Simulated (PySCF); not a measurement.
Al2H4. Atoms are numbered in the order given.

```xyz
6

Al     0.0000     0.0000    -1.2976
Al     0.0000     0.0000     1.2976
H      0.9547     0.9547    -2.1417
H     -0.9547    -0.9547    -2.1417
H      0.9547    -0.9547     2.1417
H     -0.9547     0.9547     2.1417
```
Charge 0, spin multiplicity 1.

Geometry optimised at TPSSh-D3(BJ)/def2-TZVP.

Computed with PySCF with PBE/def2-TZVPD.

Mulliken values depend strongly on the basis, most of all with diffuse functions as here. ESP charges are fitted to the potential on shells at 1.4 to 2.0 van der Waals radii. Atomic charges (e):

| atom | meta-Löwdin | Mulliken | IAO | ESP fit |
|---|---|---|---|---|
| Al1 | 0.23 | 0.14 | 0.34 | 0.41 |
| Al2 | 0.23 | 0.14 | 0.34 | 0.41 |
| H3 | -0.12 | -0.07 | -0.17 | -0.21 |
| H4 | -0.12 | -0.07 | -0.17 | -0.21 |
| H5 | -0.12 | -0.07 | -0.17 | -0.21 |
| H6 | -0.12 | -0.07 | -0.17 | -0.21 |
